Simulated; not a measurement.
Basis sets compared for Ag(IH)Br (C₃H₄AgBrN₂). The state is a singlet with charge 0. Geometry PBE0-D4/def2-SVP. The program on 4 threads of Arm Neoverse V1 on a shared host; times are rough, and most runs start from earlier orbitals.

```xyz
11

Ag   -2.158    0.376   -1.510
Br   -4.116    0.716   -2.884
C    -0.475    0.083   -0.331
C     0.893   -0.485    1.389
C     1.671    0.038    0.406
N    -0.398   -0.443    0.909
N     0.812    0.371   -0.618
H    -1.216   -0.764    1.412
H     1.151   -0.875    2.369
H     2.745    0.196    0.357
H     1.090    0.786   -1.498
```

In the def2 sets Ag takes a core potential, while STO-3G treats all electrons; there is no spin–orbit coupling.

STO-3G and 6-31G are all-electron sets without relativity, so their totals don't compare with the def2 sets.

Binding counts from free atoms (Ag doublet, Br doublet, C triplet, N quartet, H doublet) in the same basis, without a counterpoise term.

| level | functions | energy (Eh) | HOMO (eV) | LUMO (eV) | binding per atom (eV) | wall time |
| --- | --- | --- | --- | --- | --- | --- |
| HF/STO-3G | 74 | -7913.3156 | -4.28 | 6.07 | – | 0.95 s |
| PBE-D4/def2-SVP | 153 | -2946.3033 | -4.81 | -1.52 | 4.38 | 2.9 s |
| PBE0-D4/def2-SVP | 153 | -2946.3844 | -5.95 | -0.61 | 4.24 | 3.9 s |

(1) Estimate the rows for HF/def2-TZVP, PBE-D4/def2-TZVP (with forces), PBE0-D4/def2-TZVP.

## Answers

(1) 
| level | functions | energy (Eh) | HOMO (eV) | LUMO (eV) | binding per atom (eV) | wall time |
| --- | --- | --- | --- | --- | --- | --- |
| HF/def2-TZVP | 267 | -2943.5022 | -8.79 | 2.09 | 2.73 | 8.5 s |
| PBE-D4/def2-TZVP (with forces) | 267 | -2946.8984 | -5.01 | -1.66 | 4.31 | 6 s |
| PBE0-D4/def2-TZVP | 267 | -2946.9755 | -6.13 | -0.72 | 4.18 | 11 s |
